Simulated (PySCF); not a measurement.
Record of a relaxation.

C7H15BO.
Atom-mapped SMILES: `[CH3:1][CH:2]([CH3:3])[O:4][C@H:5]1[BH:6][CH2:7][CH2:8][CH2:9]1` (hydrogens: H10, H11, H12 on C1; H13 on C2; H14, H15, H16 on C3; H17 on C5; H18 on B6; H19, H20 on C7; H21, H22 on C8; H23, H24 on C9)

Computed by this run: PBE0-D3(BJ)/def2-SVP geometry optimisation, gas phase in PySCF; density fitting, grid level 1; the optimiser is geomeTRIC in internal coordinates, started from a GFN2-xTB structure with every atom displaced at random (about 0.01 Å). 3 of its 8 geometries are shown. The frame can shift and turn from step to step; on so coarse a grid that alone can change the energy by a few meV, and forces under 0.02 eV/Å are noise.

Step 0: E = -10207.4690 eV, largest atomic force 2.100 eV/Å
```
atom  x, y, z in Å  |  force x, y, z in eV/Å
C1     -1.630    2.410   -0.726   -1.055   0.591   0.746
C2     -1.415    1.164    0.083   -0.157  -0.701  -0.850
C3     -2.749    0.440    0.354    1.370   0.367   0.511
O4     -0.492    0.353   -0.670   -0.906   0.271   0.316
C5      0.258   -0.570    0.064    0.599   0.989   0.224
B6      0.821   -1.809   -0.728    1.008   0.653   1.130
C7      2.280   -2.071   -0.171   -0.989   0.711   0.481
C8      2.438   -1.117    1.027   -1.830  -0.354  -0.219
C9      1.514    0.074    0.745    0.393  -0.849  -1.880
H10    -0.714    2.953   -0.888    0.723   0.310  -0.117
H11    -2.346    3.093   -0.199    0.410  -0.367  -0.291
H12    -2.067    2.168   -1.688   -0.179  -0.167  -0.558
H13    -0.968    1.451    1.034    0.351  -0.012   0.549
H14    -2.573   -0.476    0.923   -0.032  -0.260   0.150
H15    -3.214    0.179   -0.579   -0.500  -0.164  -0.750
H16    -3.393    1.091    0.951   -0.250   0.066   0.033
H17    -0.344   -0.983    0.892   -0.214  -0.453   0.230
H18     0.258   -2.399   -1.554   -0.585  -0.627  -0.907
H19     2.973   -1.777   -0.952    0.457   0.114  -0.733
H20     2.508   -3.090    0.086    0.281  -0.954  -0.001
H21     3.439   -0.817    1.192    1.508   0.380   0.386
H22     2.074   -1.644    1.926    0.138   0.077   0.127
H23     1.993    0.737   -0.031   -0.334  -0.288   0.554
H24     1.285    0.659    1.610   -0.206   0.665   0.870
```

Step 4: E = -10207.7337 eV, largest atomic force 0.086 eV/Å
```
atom  x, y, z in Å  |  force x, y, z in eV/Å
C1     -1.445    2.506   -0.890   -0.011  -0.041   0.004
C2     -1.282    1.299    0.013    0.030  -0.042  -0.065
C3     -2.615    0.714    0.452    0.005   0.021   0.032
O4     -0.530    0.344   -0.716   -0.015   0.040   0.061
C5      0.206   -0.570    0.038   -0.013   0.022  -0.062
B6      0.681   -1.877   -0.693    0.016   0.009   0.020
C7      2.057   -2.269   -0.064   -0.037  -0.003   0.015
C8      2.249   -1.301    1.116   -0.083  -0.020   0.000
C9      1.476   -0.038    0.729    0.037  -0.038  -0.041
H10    -0.462    2.924   -1.149   -0.006   0.015   0.001
H11    -2.052    3.285   -0.407    0.018   0.012   0.003
H12    -1.942    2.204   -1.824   -0.009   0.005  -0.002
H13    -0.711    1.600    0.913   -0.001   0.022   0.016
H14    -2.473   -0.178    1.081   -0.005  -0.004  -0.002
H15    -3.210    0.422   -0.427   -0.001  -0.009  -0.026
H16    -3.192    1.446    1.037   -0.005  -0.004   0.008
H17    -0.425   -1.039    0.843    0.003  -0.014   0.014
H18     0.086   -2.445   -1.576   -0.005  -0.013  -0.005
H19     2.768   -2.012   -0.880    0.008   0.016  -0.018
H20     2.241   -3.333    0.152    0.028  -0.015   0.007
H21     3.301   -1.096    1.356    0.061   0.014   0.017
H22     1.801   -1.739    2.026    0.002   0.001  -0.013
H23     2.044    0.553   -0.012    0.004  -0.011   0.001
H24     1.283    0.620    1.589   -0.017   0.035   0.034
```

Step 7: E = -10207.7359 eV, largest atomic force under 0.02 eV/Å
```
atom  x, y, z in Å  |  force x, y, z in eV/Å
C1     -1.483    2.504   -0.911    0.000   0.007  -0.002
C2     -1.268    1.315    0.002    0.006   0.008   0.007
C3     -2.579    0.706    0.476   -0.002  -0.004  -0.004
O4     -0.507    0.373   -0.729   -0.005  -0.012  -0.008
C5      0.221   -0.555    0.014    0.006   0.003   0.010
B6      0.691   -1.865   -0.712    0.002   0.003  -0.009
C7      2.051   -2.273   -0.056   -0.001  -0.007   0.003
C8      2.222   -1.319    1.137    0.017   0.004   0.000
C9      1.483   -0.042    0.733   -0.008   0.009   0.010
H10    -0.517    2.934   -1.214    0.001  -0.005  -0.002
H11    -2.076    3.285   -0.413    0.000  -0.001   0.001
H12    -2.015    2.186   -1.821   -0.002   0.000   0.001
H13    -0.689    1.647    0.887   -0.004  -0.003  -0.001
H14    -2.410   -0.176    1.113    0.001   0.001   0.001
H15    -3.182    0.390   -0.390    0.001   0.000   0.005
H16    -3.162    1.432    1.063    0.001   0.001  -0.003
H17    -0.417   -1.036    0.808   -0.002  -0.001  -0.003
H18     0.107   -2.427   -1.606   -0.002  -0.001   0.005
H19     2.772   -1.995   -0.858   -0.003   0.003   0.003
H20     2.242   -3.337    0.147    0.001   0.004  -0.005
H21     3.272   -1.132    1.412   -0.011  -0.004  -0.002
H22     1.739   -1.756    2.028   -0.003   0.001   0.002
H23     2.081    0.536    0.006    0.000   0.001  -0.001
H24     1.279    0.623    1.587    0.004  -0.006  -0.006
```

Problem. Summarise the path.

Solution. The energy falls by 0.2669 eV from step 0 to step 7; nine tenths of that is first reached at step 1. It falls at every step. The largest force goes from 2.100 to under 0.02 eV/Å. Among the bonds B6–H18 changes most, from 1.160 to 1.207 Å; the atoms move by 0.146 Å rms after alignment.

What follows is the cost of the whole optimisation. The run took 4.9 min on an Arm Neoverse N1 with one thread, shared host with 64 logical CPUs at a one-minute load of 62, and the process peaked at 0.94 GiB of memory.
